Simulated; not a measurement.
The arsenic ion As2+, 31 electrons, occupied as [Ar] 3d10 4s2 4p1 (the NIST ground configuration). Method: Dirac Kohn-Sham, PBE, spin-unpolarised, spherical densities, finite nucleus; open shells are shared between the two j in proportion to 2j + 1; Fermi nuclear charge, rms radius 4.0968 fm; computed with a radial shooting solver on a logarithmic mesh with Libxc functionals.

Spin-orbit splittings of the eigenvalues, e(l+1/2) - e(l-1/2), with zeta = 2 splitting/(2l+1) and mean radii in bohr:

shell  occ.  splitting (eV)  zeta (eV)  <r> j=l-1/2  <r> j=l+1/2
2p        6           36.57      24.38       0.1746       0.1783
3p        6           5.025      3.350       0.6098       0.6204
3d       10          0.7313     0.2925       0.6725       0.6771
4p        1          0.4012     0.2675        2.126        2.156

Time and hardware: the calculation behind this took 0.07 s on one thread (processor not recorded).
